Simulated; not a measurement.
Isolated molecules relaxed with PBE0-D4/def2-TZVP; ΔE leaves out vibrations. CCSD(T)/CBS adds triple-zeta CCSD(T) − MP2 to the extrapolated MP2 energy (def2 sets, frozen cores). DFT in def2-TZVPP. B3LYP here is the variant with VWN-RPA as its local correlation; programs differ in this. HSE06 is defined as in plane-wave codes. For Ga outer-core shells are correlated without core-valence functions, which leaves a few kJ/mol of doubt a bond. Scalar relativity is left out up to krypton. One conformer a species, not always the lowest.

`[F][GaH][ZnH]` + `C=[C](F)[GaH2]` → `C=[C]([GaH2])[GaH][F]` + `[F][ZnH]`  (redistribution)

```tsv
level	ΔE (kJ/mol)	difference from CCSD(T)/CBS
revPBE-D4	-100.4	28.8
r2SCAN-D4	-109.9	19.3
revPBE	-90.2	39.0
PBE0	-96.9	32.3
B3LYP	-96.3	32.9
HSE06	-96.9	32.3
MP2/def2-TZVPP	-142.1	-12.9
SCS-MP2/def2-TZVPP	-133.9	-4.7
CCSD(T)/def2-TZVPP	-124.1	5.1
CCSD/CBS(def2)	-127.3	1.9
CCSD(T)/CBS	-129.2	0
```

Largest T1 diagnostic among the species: 0.018.

The D4 term adds −8.5 kJ/mol with B3LYP and −4.6 kJ/mol with PBE0; it sums over pairs of atoms, weighted by their polarisabilities, and B3LYP, whose exchange is more repulsive, gets the larger term. At CCSD(T), def2-SVP lies +23.9 kJ/mol from the extrapolated value and def2-TZVPP +5.1 kJ/mol. From BLYP to BHLYP (50 % exact exchange), in def2-TZVPP and without D4, ΔE moves by −10.0 kJ/mol.

CCSD(T)/CBS has its own doubt, a few kJ/mol and more with outer-core shells, so smaller differences from it don't rank the levels.

Wall times of runs on species here (3 to 10 atoms): revPBE-D4/def2-TZVPP single point (4 runs), 0.76 to 3.3 s each on 2 threads; PBE0-D4/def2-TZVP vibrational analysis (4 runs), 9.5 s to 1.8 min each on 2 threads, plus one NVIDIA H100 GPU for one of the runs. They ran on AMD EPYC 7R13 or Arm Neoverse V2. The hosts and some GPUs were shared, and the program was a development build.
